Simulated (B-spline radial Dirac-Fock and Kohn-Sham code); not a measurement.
The K-LL Auger spectrum of Bk⁵³⁺

System: berkelium as Bk⁵³⁺, configuration 1s2 2s2 2p6 3s2 3p6 3d10 4s2 4p6 4d8.

Input of the calculation (task.json; shells as n, l, electrons):

```json
{"items": [{
  "Z": 97,
  "q": 53,
  "cfg": [[1, 0, 2], [2, 0, 2], [2, 1, 6], [3, 0, 2], [3, 1, 6], [3, 2, 10], [4, 0, 2], [4, 1, 6], [4, 2, 8]],
  "A": 247,
  "rrms": 5.8153,
  "do": ["binding", "quiet", "double"]
}]}
```

Launch: `python xray_run.py task.json out`

Calculated with an atomic code on a B-spline grid, using Dirac-Fock (average of configuration) total-energy differences with a finite nucleus, the Breit interaction including its frequency dependence, and self-energy and vacuum-polarisation corrections. The two-hole levels come from diagonalising the Coulomb interaction among the jj configurations; intensities are independent-particle Coulomb rates. Kinetic energies are from the vacuum level. Correlation energy is missing from these numbers. Open outer shells are spectators and are not coupled to the holes. The rates lack the Breit term, which in heavy atoms raises K-L1L1 and K-L1L2. Labels follow the leading weight; the literature often keeps the label of the LS limit.

| kinetic energy (eV) | J | leading jj holes (weight) | leading LS term (weight) | intensity (%) |
| --- | --- | --- | --- | --- |
| 77829.7 | 0 | L1L1 (1.00) | ¹S0 (1.00) | 17.1 |
| 78723.9 | 1 | L1L2 (1.00) | ³P1 (0.65) | 24.9 |
| 78781.8 | 0 | L1L2 (1.00) | ³P0 (1.00) | 4.8 |
| 79506.6 | 0 | L2L2 (1.00) | ³P0 (0.66) | 2.3 |
| 83651.1 | 1 | L1L3 (1.00) | ¹P1 (0.65) | 10.1 |
| 83769.1 | 2 | L1L3 (1.00) | ³P2 (1.00) | 3.2 |
| 84537.8 | 2 | L2L3 (1.00) | ¹D2 (0.67) | 28.9 |
| 84571.5 | 1 | L2L3 (1.00) | ³P1 (1.00) | 0.2 |
| 89461.8 | 0 | L3L3 (1.00) | ¹S0 (0.66) | 0.7 |
| 89531.9 | 2 | L3L3 (1.00) | ³P2 (0.67) | 7.7 |

The strongest line, by its leading LS label ¹D2, lies at 84537.8 eV. The mean weight of the leading component is 1.00 in jj and 0.80 in LS coupling, so jj labels describe these levels better.
